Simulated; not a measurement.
Results of a calculation; reference values are marked as such.
Mc, configuration [Rn] 5f14 6d10 7s1 7p3 6f1 (a chosen configuration; the ground configuration is not known). Level of theory: Dirac Kohn-Sham, revPBE, spin-unpolarised, spherical densities, point nucleus; open shells fill j = l - 1/2 first (a radial shooting solver on a logarithmic mesh with Libxc functionals).

Radial electron density D(r) = 4 pi r^2 rho(r):

| r (bohr) | D(r) (e/bohr) |
|---|---|
| 0.000919 | 88.97 |
| 0.001328 | 120.4 |
| 0.001918 | 156.2 |
| 0.002794 | 191.4 |
| 0.004037 | 214.6 |
| 0.005833 | 216.2 |
| 0.008496 | 195.7 |
| 0.01227 | 177.5 |
| 0.01774 | 194.1 |
| 0.02562 | 230.5 |
| 0.03732 | 219.6 |
| 0.05392 | 196.0 |
| 0.07791 | 236.0 |
| 0.1135 | 201.9 |
| 0.1639 | 174.0 |
| 0.2369 | 172.5 |
| 0.345 | 85.32 |
| 0.4985 | 79.90 |
| 0.7202 | 47.87 |
| 1.049 | 24.21 |
| 1.516 | 11.99 |
| 2.19 | 4.442 |
| 3.189 | 1.142 |
| 4.608 | 0.1940 |
| 6.658 | 0.02331 |
| 9.697 | 0.02997 |
| 14.01 | 0.07510 |
| 20.24 | 0.05643 |
| 29.48 | 0.005012 |

D(r) has 6 maxima, at r = 0.00497, 0.0291, 0.0851, 0.202, 0.464, 16.4 bohr, and minima at 0.0128, 0.0514, 0.147, 0.395, 7.63 bohr, inside which lie 2.30, 10.46, 30.19, 63.80, 114.02 electrons.

Timing: the run behind this took 0.31 s of wall time on one thread (processor not recorded).
